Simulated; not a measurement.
`[SiH3]BOC[SiH3]` + `CC(N)N` → `CC(N)N[SiH3]` + `BOC[SiH3]`  (cleavage of the Si–B bond)

Computed with an electronic-structure code on PBE0-D4/def2-TZVP structures; ΔE is electronic, products minus reactants. CCSD(T)/CBS adds triple-zeta CCSD(T) − MP2 to the extrapolated MP2 energy (def2 sets, frozen cores). DFT in def2-TZVPP. B3LYP here is the variant with VWN-RPA as its local correlation; programs differ in this. One conformer a species, not always the lowest.

| level | ΔE (kJ/mol) | difference from CCSD(T)/CBS |
| --- | --- | --- |
| r2SCAN-D4 | -64.8 | 4.7 |
| PBE0-D4 | -59.3 | 10.2 |
| B3LYP-D4 | -72.2 | -2.7 |
| ωB97X-V | -69.2 | 0.3 |
| ωB97M-V | -72.4 | -2.9 |
| r2SCAN | -64.3 | 5.2 |
| PBE0 | -57.7 | 11.8 |
| HF/def2-TZVPP | -87.5 | -18.0 |
| SCS-MP2/def2-TZVPP | -80.1 | -10.6 |
| CCSD/def2-TZVPP | -71.3 | -1.8 |
| CCSD(T)/def2-TZVPP | -69.2 | 0.3 |
| HF/def2-QZVPP | -88.4 | -18.9 |
| MP2/def2-QZVPP | -79.7 | -10.2 |
| SCS-MP2/def2-QZVPP | -80.6 | -11.1 |
| HF/CBS(def2) | -88.6 | -19.1 |
| MP2/CBS(def2) | -79.5 | -10.0 |
| CCSD(T)/CBS | -69.5 | 0 |

Largest T1 diagnostic among the species: 0.015.

From PBE to PBE0 (25 % exact exchange), in def2-TZVPP and without D4, ΔE moves by −6.1 kJ/mol. In def2-TZVPP, CCSD(T) changes the Hartree–Fock value by +18.3 kJ/mol (the triples alone add +2.2 kJ/mol) and MP2 changes it by +8.4 kJ/mol.

CCSD(T)/CBS has its own doubt, a few kJ/mol and more with outer-core shells, so smaller differences from it don't rank the levels.

Wall times of runs on species here (11 to 15 atoms): PBE0-D4/def2-TZVPP single point (4 runs), 3.6 to 4.7 s each; wB97X-V/def2-TZVPP single point (4 runs), 10 to 12 s each; PBE0-D4/def2-TZVP relaxation (4 runs), 26 to 63 s each; CCSD(T)/def2-TZVPP single point (4 runs), 4.6 to 18 min each. They ran on 2 to 4 threads of Arm Neoverse V1 or Intel Xeon Platinum 8259CL. The hosts were shared with other jobs. The program was a development build.
